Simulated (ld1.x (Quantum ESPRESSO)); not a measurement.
**berkelium: one change to a TM potential, before and after**

```json
{"Element": "berkelium", "Generator": "ld1.x (Quantum ESPRESSO) 7.5", "Type": "norm-conserving Troullier–Martins (Kleinman–Bylander form)", "Functional": "PBEsol", "Relativity": "fully relativistic", "Frozen core": "[Rn] 5f8", "Valence charge": "3", "Reference configuration": "6d1 7s1.5 7p0.5", "Partial waves": "7s (bound): rc 2.40 bohr; 7p (bound): rc 4.10 bohr; 6d (bound): rc 2.85 bohr", "Local potential": "all-electron potential smoothed inside 4.00 bohr (lloc = -1)", "Core correction": "none"}
```

Open shells are filled in proportion to 2j + 1 (rel_dist='average').

All-electron outer shells of the reference configuration (PBEsol, scalar-relativistic, ld1.x):

```json
{"shell": "6p", "level (eV)": "-27.40", "outermost node (bohr)": "0.80", "outermost maximum (bohr)": "1.46"}
{"shell": "5f", "level (eV)": "-8.41", "outermost node (bohr)": "0.39", "outermost maximum (bohr)": "0.89"}
{"shell": "7s", "level (eV)": "-5.16", "outermost node (bohr)": "1.57", "outermost maximum (bohr)": "3.16"}
{"shell": "6d", "level (eV)": "-2.57", "outermost node (bohr)": "0.96", "outermost maximum (bohr)": "2.20"}
{"shell": "7p", "level (eV)": "-1.47", "outermost node (bohr)": "2.02", "outermost maximum (bohr)": "4.65"}
```

Change: wave 7s (bound): rc 2.40 bohr becomes 7s (bound): rc 2.08 bohr.

Cutoffs: the cutoffs (Ry, on a coarse ladder) from which the occupation-weighted sum of valence levels, in a spherical-Bessel basis at the reference potential, stays within 10 and 1 mRy of its value at 400 Ry; they do not see the model core or the augmentation charge, which bear on the density cutoff. Errors are all-electron minus pseudo energies relative to the spin-unpolarised reference configuration.

Problem. Predict the effect on cutoff, ghosts and configuration errors.

Solution. The potential gets harder (12 Ry and 30 Ry → 50 Ry and 60 Ry); a bound ghost appears in s, which as a rule spoils a file; of the 7 tests that both files solve, the error grows in 6 and shrinks in 1 by more than 15 % and 0.3 meV (median size 34.5 → 66.6 meV). A smaller radius makes the pseudo-wave follow the all-electron one further in, where it bends more sharply, so more plane waves are needed.

| quantity | base | changed |
| --- | --- | --- |
| cutoff, loose | 12 Ry | 50 Ry |
| cutoff, tight | 30 Ry | 60 Ry |
| loose cutoff by channel (10 mRy a level) | s 10 Ry, p 6 Ry, d 10 Ry | s 45 Ry, p 6 Ry, d 10 Ry |
| bound ghosts | none | s |
| error for 6d1 7s2 7p0, meV [ΔE -1.77 eV] | -0.4 | +1.9 |
| error for 6d1 7s1 7p0, meV [ΔE 5.53 eV] | -6.5 | -3.9 |
| error for 6d1 7s0 7p0, meV [ΔE 18.53 eV] | +55 | +131 |
| error for 6d0 7s2 7p1, meV [ΔE -0.55 eV] | +117 | +239 |
| error for 6d2 7s1 7p0, meV [ΔE 0.97 eV] | +34 | +67 |
| error for 6d1.5 7s1.5 7p0, meV [ΔE -0.41 eV] | +7.1 | +12 |
| error for 6d0 7s2 7p0, meV [ΔE 3.41 eV] | +144 | +291 |
| s: phases at 4.46 bohr within 0.05 rad from the reference energy up to (Ry; the scan ends near 5) | 0.4 | 0.4 |
| p1/2: phases at 4.46 bohr within 0.05 rad from the reference energy up to (Ry; the scan ends near 5) | 0.9 | 0.9 |
| p3/2: phases at 4.46 bohr within 0.05 rad from the reference energy up to (Ry; the scan ends near 5) | n/a | n/a |
| d3/2: phases at 4.46 bohr within 0.05 rad from the reference energy up to (Ry; the scan ends near 5) | 0.6 | 0.6 |
| d5/2: phases at 4.46 bohr within 0.05 rad from the reference energy up to (Ry; the scan ends near 5) | 0.7 | 0.7 |

 A true bound ghost makes a file unfit for plane-wave use even where its test errors are small: the radial tests pick states by their node count and pass the ghost by.

Timing: two timed runs behind this needed 4.7 s of wall time each, on one thread (processor not recorded).
